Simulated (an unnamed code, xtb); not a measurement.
C3H9ClSn: 6 structures ranked

6 gas-phase structures of C3H9ClSn, found in a search over its isomers (lower ones may exist). Each was relaxed with GFN2-xTB; where two conformers were screened, the lower at r2SCAN-D4/def2-SVP is listed:

A. `C[C](C)(Cl)[SnH3]`, a singlet
B. `C[C@H](Cl)[CH2][SnH3]`, a singlet
C. `CC[CH2][SnH2][Cl]`, a singlet
D. `C[CH](C)[SnH2][Cl]`, a singlet
E. `[CH3][Sn]([CH3])([CH3])[Cl]`, a singlet
F. `C[CH2][Sn@H]([CH3])[Cl]`, a singlet

Q: Estimate their order in r2SCAN-D4/def2-SVP energy at these geometries, lowest first.

A: Calculated order at r2SCAN-D4/def2-SVP: E (0.000), F (0.326), C (0.546), D (0.577), B (2.068), A (2.119) eV. Less than 1 kcal/mol parts C and D, so the order within that pair means little.

Energies above the lowest of each column, in eV; the last columns are at PBE-D3(BJ)/def2-SVP geometries and were run for some of them only (a dash: not run or not comparable):

| structure | GFN2-xTB | HF/STO-3G | r2SCAN-D4/def2-SVP | PBE-D3(BJ)/def2-SVP | CCSD(T)/def2-SVP + ΔMP2/def2-TZVPP |
| --- | --- | --- | --- | --- | --- |
| E | 0.704 | 0.000 | 0.000 | 0.000 | 0.000 |
| F | 0.397 | 0.538 | 0.326 | 0.302 | 0.465 |
| C | 0.012 | 0.896 | 0.546 | 0.507 | – |
| D | 0.000 | 1.082 | 0.577 | 0.525 | – |
| B | 1.065 | 2.876 | 2.068 | – | – |
| A | 1.077 | 3.066 | 2.119 | – | – |

CCSD(T)/def2-SVP + ΔMP2/def2-TZVPP puts E lowest of those it was run on; GFN2-xTB picks D. Flexible structures stand in one conformer each, not always the lowest. Frequencies (PBE-D3(BJ)/def2-SVP) were run for E, F alone. The ΔMP2 step shifts differences by up to 0.175 eV, which makes them less sure. Atoms past krypton carry core potentials in the def2 sets, without spin–orbit terms. ΔMP2 is the change of the MP2 energy from the smaller to the larger basis.

Over these structures GFN2-xTB departs from r2SCAN-D4/def2-SVP by 0.523 eV on average once a common shift is removed. The r2SCAN-D4/def2-SVP energy: about 3.3 s on a shared host (unnamed code).

Hardware used for the timed runs behind this: 2 threads of Arm Neoverse V1. The machines were shared, and the unnamed code was a development build.
